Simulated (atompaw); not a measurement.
**Pseudopotential generation for Ac: PAW (atompaw), PBEsol, scalar-relativistic.**

atompaw 4.2.0.5 input, output lines left out:

```
Ac 89
GGA-PBESOL scalarrelativistic loggrid 2001 logderivrange -4 5 226
7 7 6 5 0 0
7 0 1.5
7 1 0.5
6 2 1
5 3 0
0 0 0
c
c
c
c
c
c
v
c
c
c
c
v
v
c
c
c
v
c
v
3
3.00 2.75 2.20 3.00
y
0.05
n
n
y
4.1
n
y
1
n
modrrkj vanderbiltortho sinc
bessel
3.00
3.00
2.45
3.00
3.00
3.00
3.00
2.10
```

Does the generator finish with these settings?

No. atompaw 4.2.0.5 stopped with "atompaw: The overlap operator has at least one negative eigenvalue!": the overlap operator built from these waves and projectors is not positive definite.

Time and hardware: the atompaw run behind this lasted 72 s of wall time on one thread (processor not recorded).
